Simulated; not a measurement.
Lr+, 102 electrons, occupied as [Rn] 5f14 7s2 (the NIST ground configuration). Method: scalar-relativistic Kohn-Sham, r2SCAN, spin-polarised, spherical densities, finite nucleus; meta-GGA in the generalised Kohn-Sham scheme; Fermi nuclear charge, rms radius 5.95 fm (estimated from 0.836 A^(1/3) + 0.57 fm); computed with a radial shooting solver on a logarithmic mesh with Libxc functionals.

Radial electron density D(r) = 4 pi r^2 rho(r):

```
   r/bohr * D(r) (the largest magnitude, 206, reaches the edge; | marks zero)
0.0004884 |    *
0.0006673 |      *
 0.000919 |         *
 0.001255 |             *
 0.001729 |                  *
 0.002362 |                         *
 0.003253 |                                *
 0.004444 |                                     *
  0.00612 |                                        *
  0.00836 |                                       *
  0.01151 |                                    *
  0.01573 |                                   *
  0.02166 |                                          *
  0.02959 |                                                    *
  0.04075 |                                                      *
  0.05567 |                                             *
  0.07667 |                                               *
   0.1047 |                                                      *
   0.1442 |                                        *
   0.1971 |                                    *
   0.2714 |                                       *
   0.3707 |                    *
   0.5105 |              *
   0.6975 |             *
   0.9605 |       *
    1.312 |   *
    1.807 | *
    2.469 |*
      3.4 *
    4.645 *
    6.396 *
    8.738 *
```

D(r) has 5 maxima, at r = 0.00668, 0.0356, 0.102, 0.245, 0.562 bohr, and minima at 0.0143, 0.0633, 0.176, 0.487 bohr, inside which lie 1.80, 10.69, 30.31, 63.18 electrons.

Time and hardware: the calculation behind this took 0.47 s (wall time) on one thread (processor not recorded).
